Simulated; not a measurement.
Values are calculated unless marked as measured or tabulated.
Species: K+. Configuration: [Ar] (the NIST ground configuration).

Level of theory: non-relativistic Kohn-Sham, PBE, spin-polarised, spherical densities, point nucleus (a radial shooting solver on a logarithmic mesh with Libxc functionals).

Energy parts (hartree):
part                       energy
total                  -599.54697
kinetic                 598.91268
electron-nucleus      -1418.77649
Hartree                 253.40851
exchange-correlation    -33.09166

Orbitals (lengths in bohr, moments of r in powers of bohr; r(90%) holds 90 % of the orbital's charge):
orbital	occ.	eigenvalue (hartree)	r(90%)	<r>	<r^2>
1s	2	-129.0310	0.145	0.08155	0.008932
2s	2	-13.10603	0.608	0.3900	0.1802
2p	6	-10.51300	0.580	0.3513	0.1530
3s	2	-1.51136	1.92	1.273	1.876
3p	6	-0.91493	2.22	1.427	2.417

The highest occupied level is 3p at -24.896 eV. Virial ratio -V/T = 2.00106.

The calculation behind this took 2.1 s (wall time) on one thread (processor not recorded).
